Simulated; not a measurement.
Fr I, 87 electrons, occupied as [Rn] 7d1 (not the ground configuration).

All-electron calculation, scalar-relativistic Kohn-Sham, r2SCAN, spin-polarised, spherical densities, finite nucleus; open shells are filled with parallel spins first (spin-orbit coupling, left out, can overturn this in heavy ions); meta-GGA in the generalised Kohn-Sham scheme; Fermi nuclear charge, rms radius 5.6951 fm. Program: a radial shooting solver on a logarithmic mesh with Libxc functionals.

Energy parts (eV):
part                       energy
total                  -659909.12
kinetic                 759145.97
electron-nucleus      -1656792.74
Hartree                 249392.61
exchange-correlation    -11654.95

Orbitals (lengths in bohr, moments of r in powers of bohr; <r^-3> diverges for s and p1/2; r(90%) holds 90 % of the orbital's charge):
orbital  occ.  eigenvalue (eV)  <r^-3>  r(90%)      <r>       <r^4>
1s up       1        -101431.2       -  0.0273  0.01480   2.627e-07
1s down     1        -101431.2       -  0.0273  0.01480   2.627e-07
2s up       1        -18592.36       -  0.0970  0.06221  0.00003692
2s down     1        -18592.35       -  0.0970  0.06221  0.00003692
2p up       3        -15719.87   37610  0.0935  0.05719  0.00003198
2p down     3        -15719.87   37610  0.0935  0.05719  0.00003198
3s up       1        -4601.984       -   0.235   0.1604    0.001308
3s down     1        -4601.984       -   0.235   0.1604    0.001308
3p up       3        -3789.206    8946   0.245   0.1634    0.001506
3p down     3        -3789.206    8946   0.245   0.1634    0.001506
3d up       5        -3019.905    1038   0.230   0.1484    0.001161
3d down     5        -3019.905    1038   0.230   0.1484    0.001161
4s up       1        -1123.684       -   0.501   0.3501     0.02738
4s down     1        -1123.683       -   0.501   0.3501     0.02738
4p up       3        -856.6027    2274   0.541   0.3747     0.03722
4p down     3        -856.6025    2274   0.541   0.3747     0.03722
4d up       5        -565.3331   237.7   0.580   0.3912     0.04831
4d down     5        -565.3328   237.7   0.580   0.3912     0.04831
4f up       7        -249.7266   51.00   0.621   0.3973     0.06441
4f down     7        -249.7261   51.00   0.621   0.3973     0.06441
5s up       1        -228.4480       -    1.06   0.7520      0.5657
5s down     1        -228.4451       -    1.06   0.7520      0.5658
5p up       3        -149.7004   480.5    1.21   0.8484      0.9481
5p down     3        -149.6975   480.5    1.21   0.8484      0.9482
5d up       5         -61.8992   38.26    1.52    1.034       2.360
5d down     5         -61.8983   38.26    1.52    1.034       2.360
6s up       1         -32.2180       -    2.55    1.775       18.48
6s down     1         -32.2137       -    2.55    1.775       18.46
6p up       3         -15.6090   61.21    3.27    2.237       49.21
6p down     3         -15.5701   61.52    3.26    2.232       48.68
7d up       1          -0.6178  0.2224    21.9    15.35       98680

The highest occupied level is 7d up at -0.618 eV. The electron density at the nucleus is 4.457e+06 e/bohr^3 (large components only). The spin density at the nucleus is -0.8519 e/bohr^3 (1s 0.0096, 2s -0.0304, 3s -0.0055, 4s 0.0266, 5s -0.0532, 6s -0.7991). Summed over all electrons, <r^2> = 331.2 bohr^2, which gives a Langevin (diamagnetic) susceptibility term of -262 x 10^-6 cm^3/mol.

The calculation behind this took 0.74 s of wall time on one thread (processor not recorded).
